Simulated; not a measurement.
Computed with an electronic-structure code on PBE0-D4/def2-TZVP structures; ΔE is electronic, products minus reactants. CCSD(T)/CBS is the MP2 limit (def2-TZVPP, def2-QZVPP) plus CCSD(T) − MP2 in def2-TZVPP, frozen cores. Functionals use def2-TZVPP. HSE06 is defined as in plane-wave codes. For Br outer-core shells are correlated without core-valence functions, which leaves a few kJ/mol of doubt a bond. Scalar relativity is left out up to krypton. Each species was taken in one conformer, which may not be the lowest.

`CO[BH][ZnH]` + HBr → `COBBr` + `[ZnH2]`  (cleavage of the B–Zn bond)

(1) Is it downhill or uphill in electronic energy at CCSD(T)/CBS, and by how much? (Best estimate.)

(2) What do these levels give: r2SCAN0-D4, HSE06-D4, BHLYP-D4, B2PLYP, PBE, revPBE, r2SCANh, HF/def2-SVP, CCSD(T)/def2-SVP, HF/def2-QZVPP, HF/CBS(def2), CCSD/CBS(def2)? (An estimate is asked.)

(3) What do rigid-rotor, harmonic-oscillator terms from PBE0-D4/def2-TZVP frequencies (298.15 K, 1 bar) make of the CCSD(T)/CBS value? (Best estimate.)

Largest T1 diagnostic among the species: 0.016.

## Answers

(1) The program gave: Downhill: ΔE = -1.15 eV.

(2) The calculation gave: r2SCAN0-D4 -1.23, HSE06-D4 -1.15, BHLYP-D4 -1.22, B2PLYP -1.17, PBE -1.08, revPBE -1.07, r2SCANh -1.21, HF/def2-SVP -1.28, CCSD(T)/def2-SVP -1.11, HF/def2-QZVPP -1.31, HF/CBS(def2) -1.31, CCSD/CBS(def2) -1.16 eV.

(3) The calculation gave: ΔZPE = +0.02 eV, ΔH = -1.14 eV, ΔS = -8 J/(mol·K), ΔG = -1.12 eV.

From PBE to PBE0 (25 % exact exchange), in def2-TZVPP and without D4, ΔE moves by −0.06 eV. At CCSD(T), def2-SVP lies +0.03 eV from the extrapolated value and def2-TZVPP −0.01 eV. In def2-TZVPP, CCSD(T) changes the Hartree–Fock value by +0.16 eV (the triples alone add +0.01 eV) and MP2 changes it by +0.09 eV.

Wall-clock times of runs on species here (2 to 9 atoms): PBE0-D4/def2-TZVPP single point (4 runs), 0.5 to 2.1 s each; r2SCAN0-D4/def2-TZVPP single point (4 runs), 0.9 to 3.5 s each; PBE0-D4/def2-TZVP relaxation (4 runs), 2.5 to 32 s each; PBE0-D4/def2-TZVP vibrational analysis (4 runs), 3.5 to 85 s each. They ran on 2 to 4 threads of AMD EPYC 7R13 or Arm Neoverse V2 (where recorded). Some hosts were shared with other jobs. The program was a development build.
